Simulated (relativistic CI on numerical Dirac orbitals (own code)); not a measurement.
**Calculated levels, Bk⁶³⁺**

Computed by Dirac-Coulomb-Breit CI, separate exchange-only KLI orbitals for each configuration, model QED, unscaled Slater integrals (own radial code, finite nucleus).

Configuration list (outside the closed core [Ar] 3d10): 4s2 4p4, 4s2 4p3 4d, 4s 4p5, 4p6, 4s2 4p3 4f, 4s 4p4 4d, 4s 4p4 4f, 4s2 4p2 4d 4f, 4s 4p3 4d2, 4p5 4d, 4p5 4f, 4p4 4d2, 4p3 4d3, 4p3 4d2 4f. Double excitations out of closed p, d and f shells are left out; levels of such configurations are missing from the list, as are those of other unlisted configurations, and high levels can miss mixing partners.

The lowest level is 4s2 4p4 3P_2, with 68 % of that term; Hund's rules for 4s2 4p4 give 3P with J = 2, in agreement.

| No. | Configuration | Term | J | E (Ry) | % | Next component (%) | Lifetime (s) | jj configuration (%) |
| --- | --- | --- | --- | --- | --- | --- | --- | --- |
| 1 | 4s2 4p4 | 3P | 2 | 0.0000 | 68 | 32 1D |  | 4p3/2^2 (100) |
| 2 | 4s2 4p4 | 1S | 0 | 1.0856 | 65 | 35 3P | 5.61e-02 | 4p3/2^2 (100) |
| 3 | 4s2 4p3 4d | 3D° | 2 | 17.4036 | 32 | 29 3F° | 2.78e-11 | 4p3/2 4d3/2 (99) |
| 4 | 4s2 4p3 4d | 3P° | 0 | 17.7243 | 64 | 24 5D° | 8.62e-01 | 4p3/2 4d3/2 (100) |
| 5 | 4s2 4p3 4d | 3D° | 1 | 17.8445 | 34 | 28 3P° | 1.12e-11 | 4p3/2 4d3/2 (99) |
| 6 | 4s2 4p3 4d | 3F° | 3 | 17.8687 | 28 | 22 3G° | 1.12e-10 | 4p3/2 4d3/2 (99) |
| 7 | 4s2 4p3 4d | 3F° | 4 | 23.6096 | 51 | 24 5D° | 3.47e-07 | 4p3/2 4d5/2 (100) |
| 8 | 4s2 4p3 4d | 3D° | 2 | 24.1282 | 34 | 29 3P° | 1.56e-12 | 4p3/2 4d5/2 (99) |
| 9 | 4s2 4p3 4d | 3D° | 3 | 25.2751 | 45 | 20 1F° | 5.40e-13 | 4p3/2 4d5/2 (98) |
| 10 | 4s2 4p3 4d | 3D° | 1 | 25.6932 | 33 | 29 3P° | 8.23e-13 | 4p3/2 4d5/2 (99) |
| 11 | 4s2 4p4 | 3P | 1 | 29.9859 | 100 |  | 1.25e-09 | 4p1/2 4p3/2^3 (100) |
| 12 | 4s2 4p4 | 1D | 2 | 30.4478 | 67 | 32 3P | 1.76e-09 | 4p1/2 4p3/2^3 (99) |
| 13 | 4s 4p5 | 3P° | 2 | 42.3531 | 93 | 3 4s2 4p3 4d 3P° | 3.34e-13 | 4s 4p3/2^3 (93) |
| 14 | 4s 4p5 | 1P° | 1 | 43.7581 | 53 | 32 3P° | 1.82e-13 | 4s 4p3/2^3 (85) |
| 15 | 4s2 4p3 4f | 3F | 3 | 43.9217 | 32 | 32 3G | 1.22e-12 | 4p3/2 4f5/2 (99) |
| 16 | 4s2 4p3 4f | 3F | 2 | 44.3514 | 41 | 22 3D | 1.19e-12 | 4p3/2 4f5/2 (99) |
| 17 | 4s2 4p3 4f | 3G | 4 | 44.5449 | 29 | 20 3H | 1.05e-12 | 4p3/2 4f5/2 (94) |
| 18 | 4s2 4p3 4f | 3D | 1 | 44.6154 | 58 | 24 5F | 1.14e-12 | 4p3/2 4f5/2 (99) |
| 19 | 4s2 4p3 4f | 3F | 3 | 46.2524 | 33 | 32 3D | 1.89e-12 | 4p3/2 4f7/2 (99) |
| 20 | 4s2 4p3 4f | 3G | 5 | 46.2543 | 52 | 24 5F | 1.57e-12 | 4p3/2 4f7/2 (100) |
| 21 | 4s2 4p3 4f | 3F | 4 | 46.5274 | 48 | 24 1G | 1.86e-12 | 4p3/2 4f7/2 (94) |
| 22 | 4s2 4p3 4d | 3F° | 2 | 46.8339 | 44 | 29 5D° | 4.27e-11 | 4p1/2 4p3/2^2 4d3/2 (99) |
| 23 | 4s2 4p3 4d | 3D° | 1 | 46.8530 | 43 | 43 5D° | 1.80e-12 | 4p1/2 4p3/2^2 4d3/2 (97) |
| 24 | 4s2 4p3 4d | 5D° | 0 | 46.9267 | 55 | 23 1S° | 1.38e-11 | 4p1/2 4p3/2^2 4d3/2 (99) |
| 25 | 4s2 4p3 4f | 1D | 2 | 47.1632 | 29 | 28 3D | 1.89e-12 | 4p3/2 4f7/2 (99) |
| 26 | 4s2 4p3 4d | 3G° | 3 | 47.2709 | 35 | 28 3F° | 6.87e-12 | 4p1/2 4p3/2^2 4d3/2 (98) |
| 27 | 4s2 4p3 4d | 3G° | 4 | 47.6664 | 50 | 38 1G° | 4.97e-09 | 4p1/2 4p3/2^2 4d3/2 (99) |
| 28 | 4s2 4p3 4d | 3F° | 2 | 48.3984 | 68 | 22 1D° | 1.75e-12 | 4p1/2 4p3/2^2 4d3/2 (98) |
| 29 | 4s2 4p3 4d | 3D° | 3 | 49.2918 | 37 | 25 1F° | 8.87e-14 | 4p1/2 4p3/2^2 4d3/2 (98) |
| 30 | 4s2 4p3 4d | 3D° | 2 | 49.5023 | 32 | 30 3P° | 7.24e-14 | 4p1/2 4p3/2^2 4d3/2 (94) |
| 31 | 4s2 4p3 4d | 3P° | 1 | 49.7153 | 37 | 36 3S° | 6.07e-14 | 4p1/2 4p3/2^2 4d3/2 (91) |
| 32 | 4s2 4p3 4d | 3D° | 1 | 50.5278 | 46 | 34 1P° | 7.15e-14 | 4p1/2 4p3/2^2 4d3/2 (95) |
| 33 | 4s2 4p3 4d | 3D° | 3 | 52.8456 | 54 | 26 5D° | 4.15e-11 | 4p1/2 4p3/2^2 4d5/2 (99) |
| 34 | 4s2 4p3 4d | 5D° | 4 | 52.8760 | 53 | 22 3G° | 1.66e-09 | 4p1/2 4p3/2^2 4d5/2 (99) |
| 35 | 4s2 4p3 4d | 3F° | 4 | 53.5007 | 70 | 27 1G° | 3.62e-09 | 4p1/2 4p3/2^2 4d5/2 (99) |
| 36 | 4s2 4p3 4d | 3G° | 5 | 53.6901 | 99 |  | 3.03e-09 | 4p1/2 4p3/2^2 4d5/2 (99) |
| 37 | 4s2 4p3 4d | 3D° | 1 | 53.7933 | 46 | 27 1P° | 1.99e-12 | 4p1/2 4p3/2^2 4d5/2 (98) |
| 38 | 4s2 4p3 4d | 1S° | 0 | 53.8482 | 54 | 44 3P° | 2.29e-12 | 4p1/2 4p3/2^2 4d5/2 (98) |
| 39 | 4s2 4p3 4d | 3D° | 2 | 54.5765 | 42 | 41 3P° | 2.50e-11 | 4p1/2 4p3/2^2 4d5/2 (99) |
| 40 | 4s2 4p3 4d | 1F° | 3 | 54.9488 | 37 | 31 3F° | 2.92e-10 | 4p1/2 4p3/2^2 4d5/2 (99) |
| 41 | 4s2 4p3 4d | 3D° | 2 | 55.4644 | 44 | 24 1D° | 5.33e-13 | 4p1/2 4p3/2^2 4d5/2 (98) |
| 42 | 4s2 4p3 4d | 3S° | 1 | 55.5327 | 40 | 29 1P° | 4.43e-13 | 4p1/2 4p3/2^2 4d5/2 (97) |
| 43 | 4s2 4p3 4d | 1F° | 3 | 56.0179 | 45 | 26 3D° | 4.16e-13 | 4p1/2 4p3/2^2 4d5/2 (97) |
| 44 | 4s2 4p3 4d | 3P° | 2 | 56.1111 | 46 | 33 1D° | 3.26e-13 | 4p1/2 4p3/2^2 4d5/2 (96) |
| 45 | 4s 4p4 4d | 5D | 2 | 59.4149 | 34 | 24 3D | 5.78e-13 | 4s 4p3/2^2 4d3/2 (99) |

Energies count from the lowest computed level; ° marks odd parity; lifetimes are radiative, by E1, M1, E2, M2, E3 decay to levels of this space only. Filled j subshells are mostly left out of the jj labels.

The mean weight of the leading LS term, summed over parents, in these 45 levels is 49 %, and that of the leading jj configuration (from the same eigenvectors) 98 %, so jj coupling describes them better and the LS labels are nominal.

At this charge energies of transitions that change n are usually good to better than 1 %, and those within a shell (Δn = 0) to a few per cent.

LS names give the leading component of a level, which can be under half, so a name can repeat, a term be missing and a line seem to break the LS rules.

Cost: the calculation behind this took 2.5 s of wall time on one thread of Arm Neoverse V1. The host was shared with other jobs.
